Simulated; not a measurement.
All-electron atom: neutral bohrium in [Rn] 5f14 6d5 7s2.

Method: scalar-relativistic Kohn-Sham, PBE, spin-polarised, spherical densities, point nucleus; open shells are filled with parallel spins first (spin-orbit coupling, left out, can overturn this in heavy ions); computed with a radial shooting solver on a logarithmic mesh with Libxc functionals.

Energy parts (eV):
part                       energy
total                 -1131157.67
kinetic                1460055.76
electron-nucleus      -2982609.31
Hartree                 408445.44
exchange-correlation    -17049.56

Orbitals (lengths in bohr, moments of r in powers of bohr; r(max) is where P^2 peaks):
\begin{tabular}{lrrrrrr}
orbital & occ. & eigenvalue (eV) & <1/r> & <r^2> & r(max) & <r^4> \\ \hline
1s down & 1 & -170794.6 & 169.8 & 0.0001632 & 0.005884 & 8.163e-08 \\
1s up & 1 & -170794.6 & 169.8 & 0.0001632 & 0.005884 & 8.163e-08 \\
2s up & 1 & -34005.08 & 39.96 & 0.002391 & 0.03729 & 0.00001027 \\
2s down & 1 & -34004.97 & 39.96 & 0.002391 & 0.03729 & 0.00001027 \\
2p up & 3 & -26205.30 & 29.46 & 0.002397 & 0.03390 & 0.00001161 \\
2p down & 3 & -26205.20 & 29.46 & 0.002397 & 0.03390 & 0.00001161 \\
3s up & 1 & -8985.489 & 14.35 & 0.01549 & 0.1073 & 0.0003642 \\
3s down & 1 & -8985.457 & 14.35 & 0.01549 & 0.1073 & 0.0003642 \\
3p up & 3 & -6893.131 & 11.50 & 0.01808 & 0.1147 & 0.0005121 \\
3p down & 3 & -6893.098 & 11.50 & 0.01808 & 0.1147 & 0.0005121 \\
3d up & 5 & -5526.584 & 10.43 & 0.01533 & 0.09468 & 0.0004077 \\
3d down & 5 & -5526.515 & 10.43 & 0.01533 & 0.09468 & 0.0004077 \\
4s up & 1 & -2493.135 & 6.273 & 0.06955 & 0.2379 & 0.006890 \\
4s down & 1 & -2493.051 & 6.272 & 0.06955 & 0.2379 & 0.006890 \\
4p up & 3 & -1816.284 & 5.191 & 0.08631 & 0.2632 & 0.01077 \\
4p down & 3 & -1816.209 & 5.191 & 0.08631 & 0.2632 & 0.01077 \\
4d up & 5 & -1295.582 & 4.661 & 0.09308 & 0.2657 & 0.01312 \\
4d down & 5 & -1295.492 & 4.661 & 0.09308 & 0.2657 & 0.01312 \\
4f up & 7 & -793.6405 & 4.312 & 0.08549 & 0.2251 & 0.01240 \\
4f down & 7 & -793.5558 & 4.313 & 0.08548 & 0.2251 & 0.01240 \\
5s up & 1 & -611.2383 & 2.942 & 0.2742 & 0.4777 & 0.1044 \\
5s down & 1 & -611.0306 & 2.942 & 0.2742 & 0.4777 & 0.1044 \\
5p up & 3 & -389.9609 & 2.433 & 0.3642 & 0.5431 & 0.1873 \\
5p down & 3 & -389.7862 & 2.432 & 0.3642 & 0.5431 & 0.1872 \\
5d up & 5 & -205.1049 & 2.063 & 0.4779 & 0.6002 & 0.3383 \\
5d down & 5 & -204.9377 & 2.063 & 0.4773 & 0.6003 & 0.3370 \\
6s up & 1 & -98.3077 & 1.284 & 1.234 & 0.9731 & 2.168 \\
6s down & 1 & -97.3208 & 1.293 & 1.219 & 0.9705 & 2.107 \\
6p up & 3 & -44.1898 & 0.9727 & 2.013 & 1.193 & 6.037 \\
6p down & 3 & -42.1834 & 0.9854 & 1.973 & 1.184 & 5.809 \\
5f up & 7 & -35.9042 & 1.570 & 0.8225 & 0.6862 & 1.241 \\
5f down & 7 & -35.4205 & 1.579 & 0.8066 & 0.6857 & 1.176 \\
7s up & 1 & -8.0774 & 0.4489 & 8.982 & 2.404 & 126.7 \\
7s down & 1 & -5.8823 & 0.4224 & 10.28 & 2.470 & 174.6 \\
6d up & 5 & -5.2602 & 0.5945 & 5.633 & 1.670 & 61.53 \\
6d down & 0 & -2.6453 & 0.5722 & 6.711 & 1.658 & 104.0 \\
\end{tabular}

The highest occupied level is 6d up at -5.260 eV. Spin moment in Bohr magnetons: 5.

Time and hardware: the calculation behind this needed 0.55 s on one thread (processor not recorded).
